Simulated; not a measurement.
Results of a calculation; reference values are marked as such.
Ionisation ladder of technetium, from Tc I to Tc XXII. Each ion is in the ground configuration listed by NIST, and IE = E(next ion) - E(this ion). Code: a radial shooting solver on a logarithmic mesh with Libxc functionals. Model: Dirac Kohn-Sham, PBE, spin-unpolarised, spherical densities, point nucleus; open shells are shared between the two j in proportion to 2j + 1.

species       configuration  E (hartree)  IE, Delta-SCF (eV)  -e(HOMO) (eV)   HOMO  <r> HOMO (bohr)  IE, NIST (eV)       kind  error (eV)
Tc I           [Kr] 4d5 5s2  -4286.27089               8.154          5.043  5s1/2             3.30          7.119       exp.      +1.035
Tc II          [Kr] 4d5 5s1  -4285.97124              14.852         11.393  5s1/2             3.04         15.260  semi-emp.      -0.408
Tc III             [Kr] 4d5  -4285.42544              28.703         22.376  4d5/2             1.62         29.550  semi-emp.      -0.847
Tc IV              [Kr] 4d4  -4284.37064              42.029         35.009  4d5/2             1.52             41     theory      +1.029
Tc V               [Kr] 4d3  -4282.82609              56.564         48.956  4d5/2             1.44             57     theory      -0.436
Tc VI              [Kr] 4d2  -4280.74739              72.144         64.019  4d5/2             1.38             72     theory      +0.144
Tc VII             [Kr] 4d1  -4278.09615              88.655         80.063  4d5/2             1.32             88     theory      +0.655
Tc VIII                [Kr]  -4274.83815              152.35         141.11  4p3/2             1.10            150     theory        +2.3
Tc IX     [Ar] 3d10 4s2 4p5  -4269.23951              172.87         161.30  4p3/2             1.07            169     theory        +3.9
Tc X      [Ar] 3d10 4s2 4p4  -4262.88655              193.92         182.04  4p3/2             1.05            190     theory        +4.0
Tc XI     [Ar] 3d10 4s2 4p3  -4255.76015              215.44         203.26  4p3/2             1.03            214     theory        +1.4
Tc XII    [Ar] 3d10 4s2 4p2  -4247.84304              237.37         224.93  4p3/2             1.02            239     theory        -1.6
Tc XIII   [Ar] 3d10 4s2 4p1  -4239.12003              259.65         246.98  4p3/2            0.999          262.1  semi-emp.        -2.4
Tc XIV        [Ar] 3d10 4s2  -4229.57807              316.20         304.27  4s1/2            0.932            311     theory        +5.2
Tc XV         [Ar] 3d10 4s1  -4217.95787              340.41         328.21  4s1/2            0.919          338.6  semi-emp.        +1.9
Tc XVI            [Ar] 3d10  -4205.44800              606.67         577.87  3d5/2            0.389            604     theory        +2.7
Tc XVII            [Ar] 3d9  -4183.15329              662.19         632.49  3d5/2            0.382            655     theory        +7.2
Tc XVIII           [Ar] 3d8  -4158.81832              719.36         688.77  3d5/2            0.375            713     theory        +6.4
Tc XIX             [Ar] 3d7  -4132.38236              778.15         746.69  3d5/2            0.368            773     theory        +5.2
Tc XX              [Ar] 3d6  -4103.78578              838.54         806.21  3d5/2            0.362            829     theory        +9.5
Tc XXI             [Ar] 3d5  -4072.96998              900.49         867.31  3d5/2            0.356            904     theory        -3.5
Tc XXII            [Ar] 3d4  -4039.87744              963.98         929.96  3d5/2            0.350            968     theory        -4.0

Reference values: NIST Atomic Spectra Database (exp. = measured, semi-emp. = semi-empirical, theory = theoretical value adopted there). The ionisation energy per charge of the ion left behind rises most, in proportion, at Tc XVI ([Ar] 3d10), from 22.694 to 37.917 eV. Against the entries that are not theoretical the mean signed error is +1.7 % and the largest +14.5 %. Spin polarisation and multiplet splitting are left out, so open shells lie too high by an amount that depends on their filling. Sharing an open shell by 2j + 1 raises it above the true ground level by a part of the spin-orbit splitting, which enters the differences from NIST.

Beside tabulated values, note that spin-unpolarised runs miss the spin-polarisation part of the exchange energy of open shells.

Cost: 23 timed runs behind this needed 0.08 to 0.15 s of wall time each (median 0.12 s), on one thread (processor not recorded).
